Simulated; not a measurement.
Species: Ar2+. Configuration: [Ne] 3s2 3p3.5 3d0.5 (fractional occupations, a model configuration). Calculated with a radial shooting solver on a logarithmic mesh with Libxc functionals: Dirac Kohn-Sham, PBE, spin-unpolarised, spherical densities, point nucleus; open shells are shared between the two j in proportion to 2j + 1.

Unscreened Slater integrals over Kohn-Sham orbitals (eV). Large and small components are both included. Empty in this configuration: 4s1/2.

F0(3d5/2,3d5/2): 12.640
F2(3d5/2,3d5/2): 5.9568
F4(3d5/2,3d5/2): 3.7297
F0(3d5/2,3d3/2): 12.645
F2(3d5/2,3d3/2): 5.9590
G2(3d5/2,3d3/2): 5.9579
G4(3d5/2,3d3/2): 3.7303
F0(3d5/2,3p3/2): 14.349
F2(3d5/2,3p3/2): 6.7682
G1(3d5/2,3p3/2): 8.4756
G3(3d5/2,3p3/2): 5.0736
F0(3d5/2,3p1/2): 14.373
G3(3d5/2,3p1/2): 5.0732
F0(3d5/2,4s1/2): 8.3033
G2(3d5/2,4s1/2): 1.6467
F0(3d3/2,3d3/2): 12.651
F2(3d3/2,3d3/2): 5.9612
F0(3d3/2,3p3/2): 14.357
F2(3d3/2,3p3/2): 6.7728
G1(3d3/2,3p3/2): 8.4811
G3(3d3/2,3p3/2): 5.0769
F0(3d3/2,3p1/2): 14.381
G1(3d3/2,3p1/2): 8.4858
F0(3d3/2,4s1/2): 8.3048
G2(3d3/2,4s1/2): 1.6442
F0(3p3/2,3p3/2): 16.838
F2(3p3/2,3p3/2): 8.5196
F0(3p3/2,3p1/2): 16.875
G2(3p3/2,3p1/2): 8.5360
F0(3p3/2,4s1/2): 8.7152
G1(3p3/2,4s1/2): 0.76576
F0(3p1/2,3p1/2): 16.913
F0(3p1/2,4s1/2): 8.7203
G1(3p1/2,4s1/2): 0.76148
F0(4s1/2,4s1/2): 6.9431

The calculation behind this needed 0.14 s on one thread (processor not recorded).
